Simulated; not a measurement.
Geometry optimisation, RKS B3LYP/STO-3G.

The input (input.yaml):

```yaml
crystal:
  periodic: [false, false, false]
  atoms:
    - { symbol: C, position_ang: [0.461, -1.7644, -1.4237] }
    - { symbol: Si, position_ang: [-0.3262, -0.3812, -0.3674] }
    - { symbol: "N", position_ang: [0.182, -0.6196, 1.3127] }
    - { symbol: Al, position_ang: [-0.7923, 0.4764, 2.4701] }
    - { symbol: Al, position_ang: [0.4097, 1.7091, -1.2092] }
    - { symbol: F, position_ang: [0.0255, 2.2183, -2.884] }
    - { symbol: Cl, position_ang: [1.5836, 3.0753, 0.125] }
    - { symbol: H, position_ang: [1.5581, -1.6489, -1.3929] }
    - { symbol: H, position_ang: [0.0772, -2.6931, -1.0276] }
    - { symbol: H, position_ang: [0.0835, -1.5775, -2.4613] }
    - { symbol: H, position_ang: [-1.7991, -0.4623, -0.4293] }
    - { symbol: H, position_ang: [1.2144, -0.2596, 1.4114] }
    - { symbol: H, position_ang: [-0.3546, 0.53045, 4.11481] }
    - { symbol: H, position_ang: [-1.92789, 1.50583, 2.00293] }
basis:
  gaussian: { orbitals: STO-3G }
hamiltonian:
  xc: b3lyp
relax:
  f_tol: 0.015
  max_steps: 40
```

Command:

```bash
$ dft run input.yaml --threads 1 --pin off --max-ram 2048MiB --backend cpu --events-out ev --progress --plain --runs-dir out
```

Q: Where does it end, and by what steps?

A: The run ended unconverged. The force dipped under the threshold on the way, but the program's further checks kept it going. Limits of this set-up: minimal basis. After 39 steps the energy has fallen by 1.905 eV; H14 moved furthest, 1.60 Å.

```
step  energy less start (eV)  largest force component (eV/Å)  accepted
   0                  0.0000                           4.117       yes
   2                 -1.5936                           1.630       yes
   4                 -1.7928                           1.427       yes
   6                 -1.8575                           0.328       yes
   8                 -1.8674                           0.148       yes
  10                 -1.8768                           0.165       yes
  12                 -1.8823                           0.123       yes
  14                 -1.8873                           0.247       yes
  16                 -1.8929                           0.122       yes
  18                 -1.8962                           0.102       yes
  20                 -1.8985                           0.072       yes
  22                 -1.8997                           0.111       yes
  24                 -1.9004                           0.129       yes
  26                 -1.9012                           0.057       yes
  28                 -1.9017                           0.014       yes
  30                 -1.9020                           0.059       yes
  32                 -1.9024                           0.116       yes
  34                 -1.9027                           0.066       yes
  36                 -1.9036                           0.102       yes
  38                 -1.9041                           0.135       yes
  39                 -1.9047                           0.096       yes
```

```xyz
14
Properties=species:S:1:pos:R:3
C 0.318 -1.595 -1.199
Si -0.235 0.037 -0.406
N 0.157 0.069 1.306
Al -0.887 0.044 2.702
Al 0.621 1.810 -1.620
F 0.344 2.104 -3.197
Cl 1.888 3.249 -0.750
H 1.407 -1.724 -1.164
H -0.130 -2.455 -0.684
H 0.013 -1.648 -2.253
H -1.684 0.059 -0.479
H 1.184 0.091 1.481
H -0.238 0.037 4.052
H -2.363 0.031 2.452
```

Time of the run: 6 min on 1 CPU thread of a shared host.
